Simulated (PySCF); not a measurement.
C7H17NSi.
Numbering: `[CH3:1][N:2]([CH3:3])[SiH2:4][CH:5]1[CH2:6][CH2:7][CH2:8][CH2:9]1` (hydrogens: H10, H11, H12 on C1; H13, H14, H15 on C3; H16, H17 on Si4; H18 on C5; H19, H20 on C6; H21, H22 on C7; H23, H24 on C8; H25, H26 on C9)

Structure used (GFN2-xTB), in Å, numbered top down from 1:
```xyz
26
C7H17NSi angstrom
C      2.3087    1.3303    0.2464
N      2.1628   -0.0900    0.0397
C      3.4363   -0.7368   -0.1446
Si     0.8343   -0.9952    0.6522
C     -0.7567    0.0016    0.3959
C     -1.0497    0.3727   -1.0579
C     -2.5436    0.7280   -1.0779
C     -3.1554    0.0368    0.1557
C     -2.0140   -0.7748    0.7770
H      2.9086    1.5514    1.1382
H      1.3330    1.7916    0.3629
H      2.8093    1.7801   -0.6167
H      3.2828   -1.7893   -0.3628
H      4.0667   -0.6569    0.7492
H      3.9697   -0.2753   -0.9799
H      0.8115   -2.2196   -0.1568
H      0.9220   -1.3770    2.0782
H     -0.7478    0.9196    0.9932
H     -0.4260    1.1906   -1.4155
H     -0.8655   -0.4935   -1.6957
H     -3.0144    0.3927   -2.0018
H     -2.6794    1.8083   -1.0132
H     -4.0023   -0.5954   -0.1091
H     -3.5089    0.7832    0.8687
H     -2.1260   -0.8896    1.8543
H     -1.9770   -1.7709    0.3333
```

Computed at PBE0/pcSseg-1 (PySCF, non-relativistic), with Q(14N) = 0.02044 b: N2, 14N (I = 1): χzz = -5.391 MHz, η = 0.369.

**Question.** Where would the pure quadrupole (NQR) lines of 14N at N2 fall for the rigid, isolated species?

**Answer.** From ν± = (3/4)|χ|(1 ± η/3) and ν0 = |χ|η/2: ν+ 4.541 MHz, ν− 3.545 MHz, ν0 0.996 MHz (silicon-bound nitrogen).

In a crystal, neighbours and librations shift these lines. GFN2-xTB bond lengths can be off by several hundredths of an ångström, more for odd bonds, and the gradients follow them. With a basis this small, the couplings can be 20 % off.

One conformer stands for the species.

Time and hardware: the PBE0/pcSseg-1 NMR shielding run behind this (26 atoms in its input) took 1.9 min on one thread of Arm Neoverse N1, with a peak memory of 1.2 GiB. The host was shared with other jobs.
